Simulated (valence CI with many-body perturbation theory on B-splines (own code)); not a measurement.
**Fr VI: electric-dipole lines**

Level of theory: relativistic CI+MBPT: four valence electrons over a frozen Dirac-Fock core [Xe] 4f14 5d10, radial functions for each j: 11 s, 11 p, 10 d, 8 f, 5 g, 2 h, with the one-electron correlation potential Σ1 (screened to all orders), the two-electron term Σ2, the three-electron term Σ3, Breit, model QED; selected single and double excitations, second order for the rest, scaled by the run's own slope (own B-spline code, finite nucleus).

Against measured spectra of neutral and singly charged lanthanides and actinides this method errs by a few hundred cm⁻¹ within a configuration and by up to about 5,000 between configurations. No measured levels were compared; by estimate levels hold to about 250 cm⁻¹ or 0.2 % of their energy and the worst to 1 %, as in measured heavy ions of charge 2 to 7; those with d or f electrons hold less well. The list stops below the first excitations out of the core.

Lines 51 to 100 of 375 in falling wavelength, among levels below 321620 cm⁻¹, chosen from the strongest by gf and those to the six lowest levels. Wavelengths and rates use the calculated energies, so an error of 400 cm⁻¹ moves a line at 584.6 nm by 2.3 % and its rate by three times that or more. Electric multipoles are in the length gauge, E1 and E2 with the static RPA response of the core. Weak lines are less certain than strong ones. Lines between different terms over intervals too small for the method are left out, as are lines whose strength nearly cancels. The highest levels of a list are the least certain.

Levels are named by their leading jj configuration (3d3/2^4 stands for four electrons in 3d with j = 3/2), which in mixed levels can hold well under half, so a name can repeat and another be missing. Letters in brackets count levels of one name in rising energy.

| λ vac (nm) | Upper | Lower | A (s⁻¹) | S (a.u.) |
| --- | --- | --- | --- | --- |
| 584.6 | (5f5/2 6s 6p1/2^2) J=2 | (6s^2 6p1/2 7p3/2) J=1 | 4.03e+04 | 1.99e-02 |
| 584.1 | (6s 6p1/2^2 6d3/2) J=1 | (6s 6p3/2^3) J=1 | 3.86e+02 | 1.14e-04 |
| 571.6 | (6s^2 6p3/2 7s) J=1 | (6s^2 6p1/2 7p1/2) J=1 | 6.19e+04 | 1.71e-02 |
| 565.5 | (6s^2 6p1/2 7p3/2) J=2 | (6s^2 6p3/2 6d5/2) J=3 | 1.11e+05 | 4.93e-02 |
| 558.2 | (6s 6p1/2 6p3/2^2) J=1 [a] | (5f5/2 6s^2 6p1/2) J=2 | 8.53e+05 | 2.20e-01 |
| 555.2 | (5f5/2 6s 6p1/2^2) J=3 | (6s^2 6p1/2 7p3/2) J=2 | 2.32e+05 | 1.37e-01 |
| 553.0 | (5f5/2 6s^2 6p3/2) J=3 | (6s 6p1/2 6p3/2^2) J=2 [b] | 1.45e+06 | 8.48e-01 |
| 546.1 | (6s^2 6p1/2 7p3/2) J=1 | (6s^2 6p3/2 6d5/2) J=1 | 1.21e+04 | 2.91e-03 |
| 531.4 | (6s^2 6p1/2 6d5/2) J=2 | (5f5/2 6s^2 6p1/2) J=3 | 1.54e+05 | 5.71e-02 |
| 529.4 | (6s 6p1/2^2 6d3/2) J=2 | (6s 6p3/2^3) J=1 | 8.53e+02 | 3.12e-04 |
| 527.4 | (6s^2 6p1/2 6d5/2) J=3 | (5f5/2 6s^2 6p1/2) J=3 | 3.08e+05 | 1.56e-01 |
| 526.4 | (6s^2 6p3/2 6d5/2) J=1 | (5f5/2 6s^2 6p3/2) J=2 | 2.18e+05 | 4.71e-02 |
| 520.2 | (6s^2 6p1/2 7p1/2) J=0 | (6s^2 6p3/2 6d3/2) J=1 | 1.79e+05 | 1.24e-02 |
| 518.2 | (6s^2 6p1/2 7p3/2) J=2 | (6s^2 6p3/2 6d5/2) J=1 | 1.04e+05 | 3.58e-02 |
| 502.5 | (6s^2 6p3/2 7s) J=2 | (5f7/2 6s^2 6p3/2) J=2 | 1.50e+01 | 4.69e-06 |
| 499.0 | (5f5/2 6s^2 6p3/2) J=1 | (6s 6p1/2 6p3/2^2) J=1 [b] | 1.65e+05 | 3.03e-02 |
| 485.2 | (6s^2 6p3/2 6d5/2) J=3 | (5f5/2 6s^2 6p3/2) J=2 | 2.37e+03 | 9.37e-04 |
| 477.4 | (6s^2 6p1/2 7p1/2) J=1 | (6s^2 6p3/2 6d5/2) J=2 | 2.18e+03 | 3.51e-04 |
| 470.9 | (6s^2 6p3/2 6d5/2) J=3 | (5f7/2 6s^2 6p3/2) J=3 | 1.16e+06 | 4.18e-01 |
| 467.8 | (6s 6p1/2^2 6d3/2) J=1 | (6s^2 6p3/2 7s) J=1 | 8.45e+03 | 1.28e-03 |
| 459.8 | (6s 6p3/2^3) J=1 | (6s^2 6p1/2 7p1/2) J=1 | 7.49e+03 | 1.08e-03 |
| 441.7 | (6s 6p1/2 6p3/2^2) J=2 [b] | (5f5/2 6s^2 6p1/2) J=2 | 3.72e+05 | 7.91e-02 |
| 438.4 | (6s 6p3/2^3) J=2 | (5f5/2 6s^2 6p3/2) J=1 | 7.60e+04 | 1.58e-02 |
| 432.0 | (6s 6p1/2^2 6d3/2) J=2 | (6s^2 6p3/2 7s) J=1 | 3.87e+03 | 7.71e-04 |
| 432.0 | (5f5/2 6s^2 6p3/2) J=2 | (6s^2 6p1/2 7s) J=1 | 7.18e+04 | 1.43e-02 |
| 417.2 | (5f5/2 6s^2 6p3/2) J=1 | (6s^2 6p1/2 7s) J=0 | 2.03e+05 | 2.18e-02 |
| 409.2 | (5f7/2 6s^2 6p3/2) J=3 | (6s 6p1/2 6p3/2^2) J=2 [b] | 3.64e+04 | 8.62e-03 |
| 407.3 | (6s^2 6p1/2 7s) J=1 | (5f5/2 6s^2 6p1/2) J=2 | 7.86e+04 | 7.86e-03 |
| 401.0 | (6s^2 6p3/2 6d5/2) J=3 | (5f7/2 6s^2 6p3/2) J=4 | 2.68e+06 | 5.96e-01 |
| 399.0 | (5f5/2 6s^2 6p3/2) J=2 | (6s 6p1/2 6p3/2^2) J=2 [b] | 6.69e+05 | 1.05e-01 |
| 398.3 | (6s^2 6p3/2 7s) J=1 | (5f7/2 6s^2 6p3/2) J=2 | 2.54e+06 | 2.38e-01 |
| 395.3 | (6s 6p1/2 6p3/2^2) J=2 [b] | (5f7/2 6s^2 6p1/2) J=3 | 2.84e+06 | 4.33e-01 |
| 388.1 | (6s 6p3/2^3) J=2 | (5f5/2 6s^2 6p3/2) J=2 | 8.21e+05 | 1.18e-01 |
| 383.1 | (5f5/2 6s^2 6p3/2) J=1 | (6s^2 6p1/2 7s) J=1 | 7.22e+04 | 6.01e-03 |
| 378.9 | (6s 6p3/2^3) J=2 | (5f7/2 6s^2 6p3/2) J=3 | 6.27e+06 | 8.42e-01 |
| 376.2 | (6s 6p1/2^2 6d3/2) J=1 | (6s^2 6p3/2 7s) J=2 | 1.24e+04 | 9.78e-04 |
| 362.5 | (6s^2 6p3/2 6d5/2) J=3 | (5f5/2 6s^2 6p3/2) J=3 | 3.08e+05 | 5.07e-02 |
| 356.9 | (5f5/2 6s^2 6p3/2) J=1 | (6s 6p1/2 6p3/2^2) J=2 [b] | 1.52e+05 | 1.02e-02 |
| 352.7 | (6s 6p1/2^2 6d3/2) J=2 | (6s^2 6p3/2 7s) J=2 | 9.27e+04 | 1.00e-02 |
| 350.6 | (6s^2 6p3/2 7s) J=2 | (5f5/2 6s^2 6p3/2) J=1 | 1.40e+03 | 1.49e-04 |
| 348.9 | (5f7/2 6s^2 6p3/2) J=2 | (6s 6p1/2 6p3/2^2) J=1 [b] | 2.80e+06 | 2.93e-01 |
| 346.3 | (6s^2 6p1/2 7p3/2) J=1 | (6s^2 6p3/2 6d3/2) J=0 | 2.85e+04 | 1.75e-03 |
| 340.6 | (6s 6p3/2^3) J=1 | (5f7/2 6s^2 6p3/2) J=2 | 8.00e+06 | 4.68e-01 |
| 335.7 | (5f5/2 6s^2 6p3/2) J=2 | (6s 6p1/2 6p3/2^2) J=1 [a] | 3.69e+06 | 3.44e-01 |
| 330.0 | (5f5/2 6s^2 6p3/2) J=3 | (6s^2 6p1/2 6d5/2) J=3 | 1.19e+06 | 1.47e-01 |
| 328.4 | (5f5/2 6s^2 6p3/2) J=3 | (6s^2 6p1/2 6d5/2) J=2 | 3.31e+06 | 4.05e-01 |
| 326.6 | (6s 6p1/2 6p3/2^2) J=1 [b] | (5f5/2 6s^2 6p1/2) J=2 | 9.59e+05 | 4.95e-02 |
| 323.4 | (6s^2 6p1/2 7p3/2) J=1 | (6s^2 6p3/2 6d3/2) J=1 | 8.74e+04 | 4.37e-03 |
| 320.7 | (6s 6p1/2 6p3/2^2) J=2 [b] | (5f5/2 6s^2 6p1/2) J=3 | 7.85e+05 | 6.39e-02 |
| 317.7 | (6s^2 6p3/2 7s) J=2 | (5f5/2 6s^2 6p3/2) J=2 | 3.57e+04 | 2.83e-03 |

Run time: the calculation behind this took 4.3 min of wall time on one thread of Intel Xeon at 2.3 GHz. The host was shared with other jobs, which can slow a run.
